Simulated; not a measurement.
Consider the substitution at a C–C bond: `C#CC(O)Cl` + HBr → `OC(Cl)Br` + `C#C`.

Isolated molecules relaxed with PBE0-D4/def2-TZVP; ΔE leaves out vibrations. CCSD(T)/CBS adds triple-zeta CCSD(T) − MP2 to the extrapolated MP2 energy (def2 sets, frozen cores). This one scheme is used for every species. DFT in def2-TZVPP. B3LYP here is the variant with VWN-RPA as its local correlation; programs differ in this. For Br outer-core shells are correlated without core-valence functions, which leaves a few kJ/mol of doubt a bond. Scalar relativity is left out up to krypton. Each species was taken in one conformer, which may not be the lowest.

```json
{"level": "PBE0-D4", "ΔE (kJ/mol)": "28.5"}
{"level": "r2SCANh-D4", "ΔE (kJ/mol)": "26.3"}
{"level": "BLYP", "ΔE (kJ/mol)": "22.6"}
{"level": "B3LYP", "ΔE (kJ/mol)": "26.3"}
{"level": "r2SCANh", "ΔE (kJ/mol)": "26.0"}
{"level": "BHLYP", "ΔE (kJ/mol)": "30.3"}
{"level": "HF/def2-TZVPP", "ΔE (kJ/mol)": "32.5"}
{"level": "CCSD/def2-TZVPP", "ΔE (kJ/mol)": "29.4"}
```

(1) What does CCSD(T)/CBS give? (Best estimate.)

Largest T1 diagnostic among the species: 0.013.

Answers

(1) The program gave: +23.4 kJ/mol. The listed levels differ from it by 5.1, 2.9, -0.8, 2.9, 2.6, 6.9, 9.1, 6.0 kJ/mol.

At CCSD(T), def2-SVP lies +20.1 kJ/mol from the extrapolated value and def2-TZVPP +4.2 kJ/mol. From BLYP to BHLYP (50 % exact exchange), in def2-TZVPP and without D4, ΔE moves by +7.7 kJ/mol. In def2-TZVPP, CCSD(T) changes the Hartree–Fock value by −4.9 kJ/mol (the triples alone add −1.8 kJ/mol) and MP2 changes it by −5.8 kJ/mol.

CCSD(T)/CBS has its own doubt, a few kJ/mol and more with outer-core shells, so smaller differences from it don't rank the levels.

Wall times of runs on species here (2 to 8 atoms): PBE0-D4/def2-TZVPP single point (4 runs), 0.4 to 3.8 s each; r2SCANh-D4/def2-TZVPP single point (4 runs), 0.6 to 7 s each; PBE0-D4/def2-TZVP relaxation (4 runs), 2.4 to 52 s each; PBE0-D4/def2-TZVP vibrational analysis (4 runs), 3.5 s to 2.2 min each. They ran on 2 threads of AMD EPYC 7R13 or Arm Neoverse V2 (where recorded). Some hosts were shared with other jobs. The program was a development build.
